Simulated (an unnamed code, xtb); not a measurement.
# Isomers of C3H7BClN in order of energy

5 gas-phase structures of C3H7BClN, from a drawn sample of its isomers (lower ones may exist). Each was relaxed with GFN2-xTB; where two conformers were screened, the lower at r2SCAN-D4/def2-SVP is listed:

A. `C=CCNBCl`, a singlet
B. `ClBNC1CC1`, a singlet
C. `C=CN(C)BCl`, a singlet
D. `CCC#[N+][BH2-]Cl`, a singlet
E. `CC#[N+][B@H-](C)Cl`, a singlet

Task: Make a reasoned guess at their ranking by r2SCAN-D4/def2-SVP single-point energy.

Result: Calculated order at r2SCAN-D4/def2-SVP: C (0.0), A (1.4), B (2.9), E (16.4), D (25.1) kcal/mol.

Energies above the lowest of each column, in kcal/mol; the last columns are at PBE-D3(BJ)/def2-SVP geometries and were run for some of them only (a dash: not run or not comparable):

| structure | GFN2-xTB | HF/STO-3G | r2SCAN-D4/def2-SVP | PBE-D3(BJ)/def2-SVP | CCSD(T)/def2-SVP + ΔMP2/def2-TZVPP |
| --- | --- | --- | --- | --- | --- |
| C | 0.0 | 5.4 | 0.0 | 0.0 | 0.7 |
| A | 7.3 | 6.0 | 1.4 | 1.5 | 0.0 |
| B | 1.1 | 0.0 | 2.9 | 3.4 | 6.4 |
| E | 25.9 | 17.1 | 16.4 | 14.9 | – |
| D | 20.7 | 21.7 | 25.1 | – | – |

CCSD(T)/def2-SVP + ΔMP2/def2-TZVPP puts A lowest of those it was run on, with C within 1 kcal/mol; HF/STO-3G picks B. CCSD(T)/def2-SVP + ΔMP2/def2-TZVPP orders those it was run on as A (0.0), C (0.7), B (6.4) kcal/mol. Less than 1 kcal/mol parts A and C, so the order within that pair means little. Flexible structures stand in one conformer each, not always the lowest. Frequencies (GFN2-xTB) were run for A, B, C alone. ΔMP2 is the change of the MP2 energy from the smaller to the larger basis.

Over these structures GFN2-xTB departs from r2SCAN-D4/def2-SVP by 4.7 kcal/mol on average once a common shift is removed. The r2SCAN-D4/def2-SVP energy: about 2.4 s on a shared host (unnamed code, xtb 6.7.1).

Hardware for the timed runs behind this: 2 threads of Intel Xeon at 2.7 GHz. The machines were shared with other jobs. The unnamed code was a development build.
